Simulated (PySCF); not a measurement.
`[C@@H]1(C)CO[C@H](C)C1=O`, C$_{6}$H$_{10}$O$_{2}$

Cartesian coordinates in Å; atom numbers follow the order of the lines, from 1:
```xyz
18

C    -2.070    0.498    0.641
C    -1.112    0.092   -0.470
C    -0.522   -1.316   -0.351
O     0.763   -1.262   -0.941
C     1.318    0.014   -0.691
C     2.199    0.053    0.564
C     0.137    0.958   -0.512
O     0.193    2.150   -0.399
H    -2.324    1.550    0.534
H    -1.609    0.353    1.615
H    -2.982   -0.093    0.594
H    -1.606    0.212   -1.441
H    -1.090   -2.077   -0.888
H    -0.449   -1.609    0.707
H     1.916    0.294   -1.565
H     3.033   -0.633    0.446
H     1.624   -0.241    1.439
H     2.574    1.062    0.708
```

Theory: TDDFT LC-wPBE/def2-SVPD circular dichroism and optical rotation, one conformer, gas phase in PySCF. Geometry: GFN2-xTB.

(1) Draw the ECD and absorption spectra from the lowest 8 states, each a Gaussian of half-width 0.3 eV at 1/e height.

Results:

(1) 
| E (eV) | λ (nm) | Δε (L mol⁻¹ cm⁻¹) | ε (L mol⁻¹ cm⁻¹) |
| --- | --- | --- | --- |
| 3.77 | 329 | -0.02 | 1.58 |
| 3.87 | 321 | -0.06 | 4.29 |
| 3.97 | 312 | -0.14 | 9.33 |
| 4.07 | 305 | -0.24 | 16.3 |
| 4.17 | 297 | -0.34 | 22.7 |
| 4.27 | 291 | -0.38 | 25.4 |
| 4.37 | 284 | -0.34 | 22.7 |
| 4.47 | 278 | -0.24 | 16.3 |
| 4.57 | 271 | -0.14 | 9.33 |
| 4.67 | 266 | -0.06 | 4.29 |
| 4.77 | 260 | -0.02 | 1.58 |
| 4.87 | 255 | -0.01 | 0.465 |
| 4.97 | 250 | 0.00 | 0.11 |
| 5.07 | 245 | 0.00 | 0 |
| 5.17 | 240 | 0.00 | 0 |
| 5.27 | 235 | 0.00 | 0 |
| 5.37 | 231 | 0.00 | 0 |
| 5.47 | 227 | 0.00 | 0 |
| 5.57 | 223 | 0.00 | 0 |
| 5.67 | 219 | 0.00 | 0 |
| 5.77 | 215 | 0.00 | 0 |
| 5.87 | 211 | 0.00 | 0.163 |
| 5.97 | 208 | +0.01 | 1 |
| 6.07 | 204 | +0.03 | 4.93 |
| 6.17 | 201 | +0.12 | 19.4 |
| 6.27 | 198 | +0.37 | 61.2 |
| 6.37 | 195 | +0.92 | 154 |
| 6.47 | 192 | +1.87 | 312 |
| 6.57 | 189 | +3.03 | 506 |
| 6.67 | 186 | +3.92 | 656 |
| 6.77 | 183 | +4.07 | 680 |
| 6.87 | 181 | +3.39 | 566 |
| 6.97 | 178 | +2.25 | 377 |
| 7.07 | 175 | +1.20 | 201 |
| 7.17 | 173 | +0.53 | 88.9 |
| 7.27 | 171 | +0.24 | 43 |
| 7.37 | 168 | +0.28 | 54.2 |
| 7.47 | 166 | +0.63 | 126 |
| 7.57 | 164 | +1.34 | 271 |
| 7.67 | 162 | +2.30 | 481 |
| 7.77 | 160 | +3.22 | 719 |
| 7.87 | 158 | +3.71 | 952 |
| 7.97 | 156 | +3.64 | 1210 |
| 8.07 | 154 | +3.16 | 1590 |
| 8.17 | 152 | +2.16 | 2140 |
| 8.27 | 150 | -0.23 | 2810 |
| 8.37 | 148 | -5.25 | 3480 |
| 8.47 | 146 | -13.10 | 4030 |
| 8.57 | 145 | -21.61 | 4360 |

Δε uses R in velocity form, ε uses f in length form. Only the states computed contribute, so the short-wavelength end is incomplete.

Run time: the PySCF run behind this (18 atoms in its input) took 51 s on one thread of AMD EPYC 9R45, with a peak memory of 1 GiB. The host was shared, so the time is rough.
